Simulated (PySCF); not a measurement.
# Ra: a base run and its variants

Base input, run as `python input.py` with PySCF 2.14:

```python
from pyscf import gto, scf, mp

mol = gto.M(
    atom='Ra 0 0 0',
    basis='cc-pvdz-dk',
    charge=0,
    spin=0,
    verbose=4,
)
mf = scf.UHF(mol)
mf = mf.sfx2c1e()
mf.kernel()
mp.MP2(mf, frozen=34).kernel()
mf.dip_moment()
print('orbital energies (hartree):', [e[max(0, n-3):n+3].round(4) for e, n in zip(mf.mo_energy, mol.nelec)])
```

Base result: E(SCF) = -24982.139537 Eh, 5 cycles, E(MP2) − E(SCF) = -0.05325 Eh. No search for the lowest solution was made.

Wall time 17 s on one thread of a shared host.

Each row names what differs from the base; energies in brackets are changes from the base.

```tsv
change	result
electric field along z (a.u.): none → 0.2 [unsound on purpose] [may be another electronic state]	E(SCF) = -24984.701079 Eh (-69.7031 eV), 8 cycles, E(MP2) − E(SCF) = -0.03251 Eh
Cartesian functions: off → on	E(SCF) = -24982.257440 Eh (-3.2083 eV), 6 cycles, E(MP2) − E(SCF) = -0.06644 Eh
spin (2S): 0 → 4 [an earlier cycle lay lower, so not the lowest solution of its kind] [a high spin state]	E(SCF) = -24981.448851 Eh (+18.7945 eV), 14 cycles, E(MP2) − E(SCF) = -0.03045 Eh, ⟨S²⟩ = 6.001
step after the SCF: mp2 → polarizability	E(SCF) = -24982.139537 Eh (+0.0000 eV), 5 cycles, α(xx, yy, zz) = 294.5, 294.5, 294.5 bohr³
frozen orbitals: 34 → 88 [unsound on purpose]	stops with ValueError (zero-size array to reduction operation maximum which has no identity) after the SCF
electric field along z (a.u.): none → -0.01 [may be another electronic state]	E(SCF) = -24982.154600 Eh (-0.4099 eV), 7 cycles, E(MP2) − E(SCF) = -0.05108 Eh
step after the SCF: mp2 → stability	E(SCF) = -24982.139537 Eh (+0.0000 eV), 5 cycles, internal stable; real -> complex stable; UHF/UKS -> GHF/GKS stable
density fitting: none → auto	E(SCF) = -24982.139884 Eh (-0.0094 eV), 5 cycles, E(MP2) − E(SCF) = -0.05324 Eh
electric field along z (a.u.): none → 0.001	E(SCF) = -24982.139684 Eh (-0.0040 eV), 7 cycles, E(MP2) − E(SCF) = -0.05322 Eh
spin (2S): 0 → 1 [unsound on purpose]	stops with RuntimeError (Electron number 88 and spin 1 are not consistent)
```

Q: Order these changes by how far they move the SCF energy from the base, largest first: (1) Cartesian functions: off → on; (2) density fitting: none → auto; (3) electric field along z (a.u.): none → -0.01; (4) electric field along z (a.u.): none → 0.001.

A: (1) -3.2083 eV, (3) -0.4099 eV, (2) -0.0094 eV, (4) -0.0040 eV.
